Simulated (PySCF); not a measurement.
Geometry (Å), atoms numbered from 1 in this order:
```xyz
11

O     2.4669   -0.8201   -1.1084
N     1.9921    0.0109   -0.3662
O     2.6001    0.8944    0.2068
C     0.5878   -0.0309   -0.1277
C    -0.2000    0.7676    0.6365
C    -1.5099    0.2489    0.4767
C    -1.3957   -0.8117   -0.3668
O    -0.1164   -0.9910   -0.7428
H     0.1311    1.6060    1.2257
H    -2.4182    0.6135    0.9282
H    -2.1068   -1.5096   -0.7765
```

Geometry: PBE0-D3(BJ)/def2-TZVP; GIAO shifts from PySCF 2.14, gas phase, non-relativistic, averaged over equivalent atoms.

At B97-2/pcSseg-2 (330 basis functions, 46 s wall time on 1 thread of an Arm Neoverse V1, shared host):
```csv
atoms,δ (ppm)
O1/O3,602.0
O8,294.8
N2,378.0
C4,161.5
C7,150.6
C6,118.9
C5,118.7
H11,7.52
H9,7.50
H10,6.74
```

Shifts are taken against calculated references (same method and geometry level): $^{17}$O (327.66 ppm) vs H2O; $^{15}$N (261.75 ppm) against NH3; $^{13}$C (185.38 ppm), $^{1}$H (31.64 ppm) against TMS.

Problem. Estimate the result of repeating the calculation with wB97X-D/pcSseg-2.

Solution. 
```
atoms  δ at wB97X-D/pcSseg-2  change
O1/O3                  621.9   +19.9
   O8                  296.5    +1.7
   N2                  394.4   +16.4
   C4                  165.6    +4.1
   C7                  155.1    +4.5
   C6                  122.3    +3.4
   C5                  122.5    +3.8
  H11                   7.57   +0.05
   H9                   7.59   +0.09
  H10                   6.79   +0.05
```

Scale: $^{17}$O (σ = 328.24 ppm) vs H2O; NH3 for $^{15}$N (σ = 262.16 ppm); TMS for $^{13}$C (σ = 186.29 ppm), $^{1}$H (σ = 31.63 ppm) (reference shieldings calculated alike).

The largest change is at O1/O3 (oxygen bonded to N). Cost: 330 basis functions, 62 s wall time on 1 thread of an Arm Neoverse V1, shared host. The order of the carbon signals changes between the two levels.

Unscaled 17O shifts of doubly bonded oxygen tend to come out too high, by tens of ppm or more. Experimental scales use liquid or dissolved standards, which lie at an offset from isolated NH3 (liquid NH3: subtract about 20 ppm) and H2O (liquid H2O: subtract about 36 ppm). Unscaled 15N shifts of sp2 nitrogen come out 20 to 40 ppm too high even then.
